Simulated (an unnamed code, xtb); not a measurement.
## Two structures of CH2F2Si+

Structure a is the doublet with the links of `F[CH][SiH+]F` and structure b is a doublet given by its coordinates. Both are isolated ions in the gas phase, relaxed with PBE0-D3(BJ)/def2-SVP; the shapes shown needn't be the lowest conformers.

a (Å):

```xyz
6

C     0.3498   -0.6084   -0.6946
F    -0.8280   -1.0799   -0.8858
F    -0.6941    1.9375    0.2237
Si    0.5888    1.0746   -0.0732
H     1.1840   -1.2887   -0.9315
H     1.9032    1.6817    0.1700
```

b (Å):

```xyz
6

C    -1.1254    0.5200   -0.1583
F    -2.3746    0.7882    0.1362
F     1.2105   -0.9169    0.6304
Si   -0.2670   -0.7376    1.1756
H    -0.4493    1.3963   -0.0826
H    -1.0007   -0.0568   -1.0978
```

Close contacts (Å): C1–F2 1.31, C1–Si4 2.02, F3–Si4 1.59, C1–H5 1.11, C1–H6 1.11.

Energies in hartree; the thermal terms are from PBE0-D3(BJ)/def2-SVP harmonic frequencies (ideal gas, rigid rotor, one conformer each, 298.15 K, 1 atm) and include the zero-point energy:

```
                              a           b
E, CCSD(T)/def2-SVP  −526.844106  −526.848395
    E, MP2/def2-SVP  −526.804243  −526.806135
  E, MP2/def2-TZVPP  −527.387338  −527.387805
  zero-point energy     0.029139     0.031254
       H(298 K) − E     0.034990     0.037425
       G(298 K) − E     0.000365     0.001778
```

Task: Correct the CCSD(T) difference for the basis set by the MP2 change, then work out ΔE, ΔE₀, ΔH and ΔG for a → b in kJ/mol (1 Eh = 2625.50 kJ/mol) and the equilibrium ratio [b]/[a].

Result: 1. Differences b − a: CCSD(T) −0.004289, MP2 in the small set −0.001892, MP2 in the large set −0.000467 Eh.
2. ΔE = −0.004289 + (−0.000467 − (−0.001892)) = −0.002864 Eh = −7.52 kJ/mol.
3. ΔE₀ = ΔE + ΔZPE = −0.002864 + (+0.002115) Eh = −1.97 kJ/mol.
4. ΔH = ΔE + (+0.002435) Eh = −1.13 kJ/mol.
5. ΔG = ΔE + (+0.001413) Eh = −3.81 kJ/mol, so ΔS = (ΔH − ΔG)/T = +9.0 J/(mol K).
6. kT = 0.9442 mEh, so K = [b]/[a] = exp(−ΔG/kT) = exp(+1.54) ≈ 4.6.

The two are too close for this level to say which is favoured. An error of 4 kJ/mol in ΔG would change K by a factor of 5. GFN2-xTB, HF/def2-SVP gave ΔE the other sign. Mirror images and further conformers aren't counted.

Other levels gave ΔE = +16.0 (GFN2-xTB); −40.8 (HF/STO-3G, GFN2-xTB geometries); −2.0 (r2SCAN-D4/def2-SVP, GFN2-xTB geometries); −11.0 (PBE0-D3(BJ)/def2-SVP); +3.5 (HF/def2-SVP); −5.0 (MP2/def2-SVP); −11.3 (CCSD(T)/def2-SVP) kJ/mol. Open shells are spin-unrestricted. The correlated steps freeze 8 core orbitals. Programs: unnamed code, xtb 6.7.1.

Wall time of the runs with 6 atoms in the input: unnamed code (12 runs), 0.51 s to 2.5 min each. They ran on one thread of AMD EPYC (Zen 3). The hosts were shared, so the times are rough. The unnamed code was a development build.
